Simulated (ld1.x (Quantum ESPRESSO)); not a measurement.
## Building the TM potential for H (Z = 1) (PBE, scalar-relativistic).

hydrogen (H), norm-conserving Troullier–Martins (Kleinman–Bylander form), made with ld1.x (Quantum ESPRESSO) 7.5 (PBE, scalar-relativistic). Core none, reference 1s1. Waves: 1s (bound): rc 0.70 bohr; 2p channel at 0.15 Ry: rc 0.75 bohr. Local part: all-electron potential smoothed inside 0.48 bohr (lloc = -1). Core correction: none.

Calculated quality:

| Quantity | Value |
| --- | --- |
| Cutoffs needed | 35 Ry and 80 Ry (the cutoffs (Ry, on a coarse ladder) from which the occupation-weighted sum of valence levels, in a spherical-Bessel basis at the reference potential, stays within 10 and 1 mRy of its value at 400 Ry) |
| Ghost test | no extra level below or beside the all-electron valence levels (s, p, d, f tested) (spherical-Bessel basis up to 400 Ry, 20 bohr box) |

Generation and tests took about 0.26 s on one core of a shared server CPU.
